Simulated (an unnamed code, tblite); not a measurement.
Forces on C23⁻ at its r2SCAN-D4/def2-SVP geometry. The state is a doublet with charge -1.

The xTB rows come from tblite. Single mean-field runs in def2-TZVP are fitted with def2-universal-jkfit. Another isomer (doublet) lies 1.82 eV lower at PBE0-D4/def2-TZVP; other spin states weren't run for this one.

GFN1-xTB (tblite), largest force 2.46 eV/Å:

```xyz
23
positions Å, forces eV/Å
C    -1.029   -0.659   -7.168   -0.033   -0.016   -0.195
C    -0.604    0.260    0.516   -0.031   -0.081   -0.665
C    -0.990   -0.490   -5.848    0.152    0.006    0.377
C    -0.726   -0.049   -2.039   -0.037   -0.084   -0.693
C    -0.387    1.219    8.181   -0.010   -0.066   -0.518
C    -0.369    1.385    9.475    0.004    0.061    0.476
C     4.693   -2.660   -9.226   -2.299    0.750    0.426
C    -0.507    0.575    3.072   -0.023   -0.077   -0.620
C    -0.408    1.058    6.919    0.005    0.067    0.525
C    -0.436    0.895    5.627   -0.015   -0.071   -0.565
C    -0.796   -0.200   -3.299   -0.004    0.097    0.704
C    -0.551    0.418    1.808    0.018    0.081    0.647
C    -0.331    1.880   13.316   -0.019   -0.305   -2.362
C    -0.170   -1.073   -8.307   -0.053    0.017    0.018
C    -0.878   -0.352   -4.595   -0.074   -0.065   -0.639
C    -1.500   -0.696   -8.477    0.563   -0.091    0.572
C    -0.661    0.107   -0.746    0.036    0.082    0.686
C     1.067   -1.482   -8.577    0.286   -0.078    0.051
C     3.490   -2.268   -9.000    2.088   -0.684   -0.407
C    -0.342    1.715   12.040    0.017    0.268    2.074
C     2.255   -1.865   -8.770   -0.578    0.185    0.081
C    -0.355    1.547   10.735   -0.005   -0.073   -0.570
C    -0.467    0.736    4.363    0.012    0.075    0.594
```

GFN2-xTB (tblite), largest force 1.49 eV/Å:

```
C 0.263 0.030 0.790
C -0.031 -0.075 -0.620
C 0.171 -0.012 0.290
C -0.036 -0.074 -0.623
C -0.011 -0.067 -0.535
C 0.002 0.059 0.451
C -1.391 0.454 0.262
C -0.025 -0.072 -0.592
C 0.003 0.067 0.518
C -0.017 -0.069 -0.552
C -0.024 0.091 0.617
C 0.014 0.078 0.611
C -0.011 -0.186 -1.438
C 0.888 -0.254 0.099
C -0.062 -0.046 -0.472
C -0.277 0.065 -0.134
C 0.034 0.075 0.632
C 0.213 -0.052 0.081
C 0.923 -0.306 -0.206
C 0.006 0.118 0.914
C -0.635 0.204 0.099
C -0.008 -0.098 -0.762
C 0.010 0.073 0.571
```

PBE-D4/def2-TZVP (unnamed code), largest force 0.37 eV/Å:

```
C -0.014 0.055 0.365
C -0.003 -0.005 -0.039
C 0.021 -0.001 0.039
C -0.002 -0.003 -0.026
C -0.001 -0.004 -0.040
C 0.000 0.006 0.045
C -0.204 0.067 0.037
C -0.003 -0.006 -0.047
C -0.002 0.006 0.043
C -0.001 -0.006 -0.046
C -0.006 0.005 0.025
C -0.001 0.006 0.044
C -0.001 -0.025 -0.190
C 0.293 -0.102 -0.091
C 0.000 -0.004 -0.024
C -0.079 0.013 -0.078
C 0.002 0.004 0.033
C 0.089 -0.025 0.005
C 0.045 -0.015 -0.009
C -0.001 0.000 -0.001
C -0.129 0.041 0.017
C -0.001 -0.014 -0.111
C -0.001 0.007 0.049
```

Wall time with 23 atoms in the input: PBE-D4/def2-TZVP single point in the unnamed code, 6.5 s on one NVIDIA H100 GPU, with 2 threads of AMD EPYC 7R13. The time covers all that its run computed. The hosts and some GPUs were shared with other jobs. The unnamed code was a development build.
